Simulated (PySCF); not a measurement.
Al2(mu-H)2(H)4 (Al₂H₆), SMILES [AlH3].[AlH3] (of the two monomers; the molecule is their bridged dimer), neutral, multiplicity 1. The structure is a stationary point at B3LYP-D3(BJ)/def2-TZVP. The isomer is the one that the SMILES or the coordinates give; other isomers of the formula were not compared.

Level of theory: B3LYP-D3(BJ)/def2-TZVP (PySCF 2.14.0).

Harmonic wavenumbers (cm⁻¹): 217, 375, 420, 473, 484, 632, 717, 755, 758, 854, 1289, 1401, 1480, 1535, 1959, 1965, 1974, 1982. Rotational constants (GHz): 47.37, 4.581, 4.367; symmetry number 4.

Work out the zero-point energy and the ideal-gas rigid-rotor harmonic-oscillator thermochemistry at 298.15 K and 1 atm.

ZPE = ½ Σ hcν = ½ × 19271 cm⁻¹ = 115.26 kJ/mol. H − E(el) = 130.87 kJ/mol. Entropy in J/(mol K): translation 159.81, rotation 86.14, vibration 28.36, total 274.31. G − E(el) = 49.09 kJ/mol. Cp = 81.78 J/(mol K).
